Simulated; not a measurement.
Q: Neutral protactinium, 91 electrons, occupied as [Rn] 5f2 6d1 7s2 (the NIST ground configuration). Calculated with a radial shooting solver on a logarithmic mesh with Libxc functionals: scalar-relativistic Kohn-Sham, PBEsol, spin-polarised, spherical densities, finite nucleus; open shells are filled with parallel spins first (spin-orbit coupling, left out, can overturn this in heavy ions); Fermi nuclear charge, rms radius 5.6995 fm. Some entries of the table are withheld. Estimate them.

orbital  occ.  eigenvalue (eV)  <r> (bohr)  <1/r> (bohr^-1)
1s down     1        -112851.9     0.01388            120.2
1s up       1        -112851.9     0.01388            120.2
2s up       1        -21015.13     0.05829            28.32
2s down     1        -21015.11     0.05829            28.32
2p up       3        -17538.81     0.05413            23.81
2p down     3        -17538.80     0.05413            23.81
3s up       1        -5285.485      0.1503            10.45
3s down     1        -5285.334      0.1503            10.45
3p up       3        -4317.133      0.1543            9.180
3p down     3        -4316.977      0.1543            9.180
3d up       5        -3459.247      0.1403            8.529
3d down     5        -3459.121      0.1403            8.529
4s up       1        -1336.062      0.3261            4.558
4s down     1        -1335.950      0.3261            4.558
4p up       3        -1019.371      0.3507            4.022
4p down     3        -1019.273      0.3507            4.022
4d up       5        -694.7869      0.3643            3.633
4d down     5        -694.6802      0.3643            3.633
4f up       7        -348.8931      0.3623            3.287
4f down     7        -348.7346      0.3622            3.287
5s up       1        -294.3126      0.6824            2.044
5s down     1        -293.7695      0.6819            2.046
5p up       3        -197.0827      0.7684            1.765
5p down     3        -196.3588      0.7675            1.768
5d up       5         -93.4142      0.9076            1.456
5d down     5         -92.4710      0.9060            1.459
6s up       1         -46.1219       1.509           0.8715
6s down     1         -44.8848       1.510           0.8709
6p up       3         -22.8781       1.862           0.6933
6p down     3         -21.7025       1.867           0.6915
7s up       1          -4.4185         (1)           0.3082
7s down     1          -3.8294         (2)           0.2964
5f up       2          -2.8243       1.605           0.8532
6d up       1          -2.7125       3.251           0.3982
6d down     0          -1.9011       3.467           0.3779
5f down     0          -1.6646       1.636           0.8474

A: 
(1) 7s up <r> (bohr): 4.062
(2) 7s down <r> (bohr): 4.212

Cost: the calculation behind this took 5.6 s on one thread (processor not recorded).
